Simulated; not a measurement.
`C[CH]([SiH3])[AlH][AlH2]` + `CC(C)S` → `CC(C)S[SiH3]` + `C[CH2][AlH][AlH2]`  (ligand exchange at the Si–C bond)

Program: an electronic-structure code. Geometries: PBE0-D4/def2-TZVP. ΔE: electronic, gas phase. CBS: MP2 limit from def2 TZ/QZ plus the TZ coupled-cluster correction, frozen cores. DFT in def2-TZVPP. One conformer a species, not always the lowest.

```json
{"species": "`C[CH]([SiH3])[AlH][AlH2]`", "PBE0-D4 energy (Eh)": "-856.14701"}
{"species": "`CC(C)S`", "PBE0-D4 energy (Eh)": "-517.10567"}
{"species": "`CC(C)S[SiH3]`", "PBE0-D4 energy (Eh)": "-807.70876"}
{"species": "`C[CH2][AlH][AlH2]`", "PBE0-D4 energy (Eh)": "-565.56260"}
```

(1) Work out ΔE.

Largest T1 diagnostic among the species: 0.011.

Answers

(1) ΔE = (-807.70876) + (-565.56260) − (-856.14701) − (-517.10567) = -0.01868 Eh = -0.51 eV. CCSD(T)/CBS gives -0.49 eV.

In def2-TZVPP, CCSD(T) changes the Hartree–Fock value by +0.09 eV (the triples alone add +0.00 eV) and MP2 changes it by +0.06 eV.

Wall times of runs on species here: CCSD(T)/def2-TZVPP single point (4 runs), 4.7 s to 16 min each. They ran on 2 to 4 threads of various AMD EPYC and Arm Neoverse processors (where recorded), plus one NVIDIA H100 GPU for one of the runs. Some shared hosts and GPUs; development build.
